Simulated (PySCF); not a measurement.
NICS in one family of compounds.

NICS = −σ at a ghost point: NICS(0) at the centroid of the ring atoms, NICS(1) 1 Å to either side along the normal of their mean plane, zz for the tensor component along that normal. Level: GIAO PBE0/pcSseg-1 (PySCF, non-relativistic, gas phase) on the GFN2-xTB geometries, one conformer each. Atom numbers follow the mapped SMILES.

Task: Order these rings by mean NICS(1)zz, lowest (most negative) first (ppm).
A. ring C5–C6–C7–C8–S9 in `[SiH3:1][O:2][SiH2:3][CH2:4][c:5]1[cH:6][cH:7][cH:8][s:9]1`
B. ring C2–C3–C4–S5–C6 in `[OH:1][c:2]1[cH:3][cH:4][s:5][c:6]1[SiH2:7][SiH2:8][O:9][SiH3:10]`
C. ring C5–C6–C7–C8–S9 in `[SiH3:1][S:2][SiH2:3][SiH2:4][c:5]1[cH:6][cH:7][cH:8][s:9]1`
D. ring C5–C6–C7–C8–S9 in `[SiH3:1][O:2][SiH2:3][SiH2:4][c:5]1[cH:6][cH:7][cH:8][s:9]1`

Result: D (-28.8), C (-27.5), A (-25.5), B (-23.7).

| SMILES | ring | NICS(0) | NICS(1) | NICS(1)zz | HOMA | rms pucker (Å) | ring atoms with four or more neighbours |
| --- | --- | --- | --- | --- | --- | --- | --- |
| [SiH3]O[SiH2][SiH2]c1cccs1 | 5-membered ring with S; formal bonds all aromatic | -12.1 | -11.3 | -28.8 | 0.80 | 0.00 | 0 |
| [SiH3]S[SiH2][SiH2]c1cccs1 | 5-membered ring with S; formal bonds all aromatic | -12.4 | -11.6 | -27.5 | 0.81 | 0.00 | 0 |
| [SiH3]O[SiH2]Cc1cccs1 | 5-membered ring with S; formal bonds all aromatic | -11.8 | -10.4 | -25.5 | 0.77 | 0.00 | 0 |
| Oc1ccsc1[SiH2][SiH2]O[SiH3] | 5-membered ring with S; formal bonds all aromatic | -12.7 | -10.6 | -23.7 | 0.81 | 0.00 | 0 |

NICS(0) gives another order. The isotropic NICS(1) gives another order. HOMA uses Krygowski's 1993 parameters. NICS(1) and NICS(1)zz are means over the two faces.

Run times: 4 timed runs behind this (PBE0/pcSseg-1 NMR shielding; inputs of 19 to 20 atoms) needed 46 s to 1.9 min of wall time each, on one thread of Arm Neoverse N1 or Arm Neoverse V2. The machines were shared with other jobs, which can slow a run.
